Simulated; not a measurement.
Results at the PBE0-D4/def2-TZVP geometry: HOMO–LUMO gap (ωB97M-V/def2-TZVPP) 11.13 eV; LUMO energy (ωB97M-V/def2-TZVPP) 2.68 eV; HOMO energy (ωB97M-V/def2-TZVPP) -8.45 eV.

Each molecule was computed in one conformer, which needn't be the lowest.

Q: Which molecule gave them?
A. `CSc1ccccc1`
B. `C=CS[SiH2]C`
C. `CC(C)S`
D. `CCSC`

A: D. The others give `C=CS[SiH2]C`: 10.42, 1.74, -8.67; `CC(C)S`: 11.22, 2.25, -8.98; `CSc1ccccc1`: 9.74, 1.71, -8.03.

Wall-clock times of runs on species here: PBE0-D4/def2-TZVP vibrational analysis (3 runs), 93 s to 3.3 min each. They ran on 4 threads of Arm Neoverse V2 or Intel Xeon Platinum 8175M (where recorded). Some shared hosts; development build.
